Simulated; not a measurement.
Results of a calculation; reference values are marked as such.
Species: Co. Configuration: [Ar] 3d7 4s2. Code: a radial shooting solver on a logarithmic mesh with Libxc functionals. Model: scalar-relativistic Kohn-Sham, LDA (Slater exchange, Perdew-Wang correlation), spin-polarised, spherical densities, finite nucleus; open shells are filled with parallel spins first; Fermi nuclear charge, rms radius 3.7875 fm.

X-ray form factor f0, the Fourier transform of the density (f0(0) = 27):

sin(theta)/lambda (1/angstrom),f0 (electrons)
0.05,26.359
0.1,24.786
0.15,22.891
0.2,21.020
0.25,19.260
0.3,17.611
0.4,14.655
0.5,12.221
0.6,10.344
0.8,7.983
1,6.742
1.25,5.762
1.5,4.921
2,3.414

Timing: the calculation behind this took 0.21 s (wall time) on one thread of Arm Neoverse N1. The host was shared with other jobs, which can slow a run.
